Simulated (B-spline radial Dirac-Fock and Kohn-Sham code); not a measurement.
## X-ray lines that fill the 2p1/2 vacancy in Ra⁵⁺

System: the Ra⁵⁺ ion, [Xe] 4f14 5d10 6s2 6p3.

Method: independent-particle radiative and Coulomb Auger rates from relativistic LDA hole-state orbitals, with Dirac-Fock energies. Computed with a B-spline atomic structure program.

```
 line  multipole  energy (eV)  width (meV)  share (%)
   Lη         E1      13654.7         70.4       2.08
L2-M3         E2      14692.6         3.33     0.0983
  Lβ1         E1      15233.8         2610       77.3
  Lγ5         E1      17269.1         18.9      0.558
L2-N3         E2      17599.6        0.973     0.0287
  Lγ1         E1      17843.1          566       16.7
L2-N6         E2      18197.5         3.11     0.0919
L2-O1         E1      18228.0         4.66      0.138
  Lγ6         E1      18413.6          101       2.99
L2-P1         E1      18458.2         1.02     0.0301
```

The listed lines hold 100.0 % of the radiative rate. The radiative width is 3.38 eV in the length form and 3.47 eV in the velocity form; the two differ because the transition energies are not eigenvalue differences of the potential that gave the orbitals.
